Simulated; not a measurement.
Reaction (substitution at a C–F bond): `OC(F)(F)[SiH3]` + H₂Se → `OC(F)([SiH3])[SeH]` + H–F

Calculated with an electronic-structure code (gas phase, PBE0-D4/def2-TZVP geometries, no zero-point term in ΔE). CBS: MP2 limit from def2 TZ/QZ plus the TZ coupled-cluster correction, frozen cores. This one scheme is used for every species. Functionals use def2-TZVPP. B3LYP here is the variant with VWN-RPA as its local correlation; programs differ in this. For Se outer-core shells are correlated without core-valence functions, which leaves a few kJ/mol of doubt a bond. Scalar relativity is left out up to krypton. Each species was taken in one conformer, which may not be the lowest.

```csv
level,ΔE (kJ/mol),difference from CCSD(T)/CBS
PBE-D4,21.5,5.0
B3LYP-D4,28.7,12.2
ωB97X-V,37.5,21.0
B2PLYP,32.2,15.7
PBE,28.9,12.4
PBE0,33.2,16.7
B3LYP,41.0,24.5
HF/def2-TZVPP,65.0,48.5
MP2/def2-TZVPP,12.2,-4.3
SCS-MP2/def2-TZVPP,21.4,4.9
CCSD/def2-TZVPP,30.2,13.7
HF/def2-QZVPP,64.5,48.0
MP2/def2-QZVPP,7.5,-9.0
HF/CBS(def2),64.4,47.9
MP2/CBS(def2),4.3,-12.2
CCSD/CBS(def2),22.3,5.8
CCSD(T)/CBS,16.5,0
```

Largest T1 diagnostic among the species: 0.013.

In def2-TZVPP, CCSD(T) changes the Hartree–Fock value by −40.5 kJ/mol (the triples alone add −5.7 kJ/mol) and MP2 changes it by −52.8 kJ/mol. The D4 term adds −12.3 kJ/mol with B3LYP and −6.5 kJ/mol with PBE0; it sums over pairs of atoms, weighted by their polarisabilities, and B3LYP, whose exchange is more repulsive, gets the larger term. From PBE to PBE0 (25 % exact exchange), in def2-TZVPP and without D4, ΔE moves by +4.3 kJ/mol.

CCSD(T)/CBS has its own doubt, a few kJ/mol and more with outer-core shells, so smaller differences from it don't rank the levels.

Wall times of runs on species here (2 to 10 atoms): PBE-D4/def2-TZVPP single point (4 runs), 0.2 to 3.2 s each; wB97X-V/def2-TZVPP single point (4 runs), 0.4 to 8 s each; PBE0-D4/def2-TZVP vibrational analysis (3 runs), 1.2 s to 2.7 min each; CCSD(T)/def2-TZVPP single point (4 runs), 0.25 s to 3.1 min each. They ran on 2 to 4 threads of various AMD EPYC and Arm Neoverse processors (where recorded). Some hosts were shared, and the program was a development build.
